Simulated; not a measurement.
Th, 90 electrons, occupied as [Rn] 6d2 7s2.

All-electron calculation, scalar-relativistic Kohn-Sham, r2SCAN, spin-unpolarised, spherical densities, finite nucleus; meta-GGA in the generalised Kohn-Sham scheme; Fermi nuclear charge, rms radius 5.7848 fm; hard spherical wall at 7 bohr. Program: a radial shooting solver on a logarithmic mesh with Libxc functionals.

Energy parts (eV):
total: -719375.18
kinetic: 837672.30
electron-nucleus: -1813465.58
Hartree: 268767.62
exchange-correlation: -12349.52

Orbitals (lengths in bohr, moments of r in powers of bohr; r(max) is where P^2 peaks; r(90%) holds 90 % of the orbital's charge):
orbital	occ.	eigenvalue (eV)	r(90%)	r(max)
1s	2	-110035.2	0.0261	0.008451
2s	2	-20439.61	0.0924	0.04994
2p	6	-17112.54	0.0897	0.04243
3s	2	-5136.311	0.224	0.1411
3p	6	-4203.773	0.234	0.1433
3d	10	-3362.948	0.220	0.1172
4s	2	-1298.854	0.474	0.3149
4p	6	-992.7772	0.514	0.3353
4d	10	-672.9641	0.548	0.3389
4f	14	-331.1389	0.576	0.2970
5s	2	-285.9856	0.987	0.6609
5p	6	-192.8746	1.12	0.7325
5d	10	-91.1744	1.35	0.8333
6s	2	-45.4608	2.20	1.419
6p	6	-22.7018	2.73	1.681
6d	2	-1.7911	4.47	2.437
7s	2	-3.1913	5.10	3.512
7p	0	1.6144	5.51	4.212
7d	0	9.9744	5.84	5.013

The highest occupied level is 6d at -1.791 eV. The electron density at the nucleus is 5.726e+06 e/bohr^3 (large components only). The density falls to 0.001 e/bohr^3 at r = 5.32 bohr. Summed over all electrons, <r^2> = 99.72 bohr^2, which gives a Langevin (diamagnetic) susceptibility term of -79 x 10^-6 cm^3/mol. The pressure on the wall is 2.70 GPa.

Run time: the calculation behind this took 0.14 s of wall time on one thread (processor not recorded).
